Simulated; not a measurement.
Basis-set series for CH₃AlOS. Charge 0, multiplicity 1. The bonds changed during the relaxation, so this is another structure than the one it started from. Geometry: relaxed with PBE0-D4/def2-TZVP. It is one conformer, not always the lowest.

```csv
atom,x (Å),y (Å),z (Å)
O1,0.329,0.631,-0.873
C2,-0.676,1.065,-0.243
S3,-1.267,0.214,1.081
Al4,0.622,-0.922,0.174
H5,-1.142,1.995,-0.581
H6,0.221,-2.223,-0.626
H7,1.914,-0.760,1.069
```

```json
{"functional": "PBE0-D4", "basis": "def2-SVP", "functions": "79", "energy (Eh)": "-755.13613", "HOMO (eV)": "-8.25", "LUMO (eV)": "-2.04"}
{"functional": "PBE0-D4", "basis": "def2-TZVPP", "functions": "188", "energy (Eh)": "-755.49383", "HOMO (eV)": "-8.25", "LUMO (eV)": "-2.10"}
{"functional": "ωB97M-V", "basis": "def2-SVP", "functions": "79", "energy (Eh)": "-755.43476", "HOMO (eV)": "-10.32", "LUMO (eV)": "0.24"}
{"functional": "ωB97M-V", "basis": "def2-TZVPP", "functions": "188", "energy (Eh)": "-755.79472", "HOMO (eV)": "-10.38", "LUMO (eV)": "0.10"}
```

Question: Give the rows for def2-QZVPP. (Best estimate.)

Answer: Computed: 
```tsv
functional	basis	functions	energy (Eh)	HOMO (eV)	LUMO (eV)
PBE0-D4	def2-QZVPP	344	-755.51964	-8.26	-2.13
ωB97M-V	def2-QZVPP	344	-755.81926	-10.40	0.04
```

Positive LUMOs are unbound and depend on the basis.

Wall times of runs on this molecule (7 atoms): PBE0-D4/def2-SVP single point, 0.65 s; wB97M-V/def2-SVP single point, 2.3 s; PBE0-D4/def2-QZVPP single point, 3.9 s; wB97M-V/def2-TZVPP single point, 5 s; wB97M-V/def2-QZVPP single point, 8.5 s; PBE0-D4/def2-TZVP vibrational analysis, 51 s. They ran on 2 threads of Intel Xeon 6975P-C. The hosts were shared, and the program was a development build.
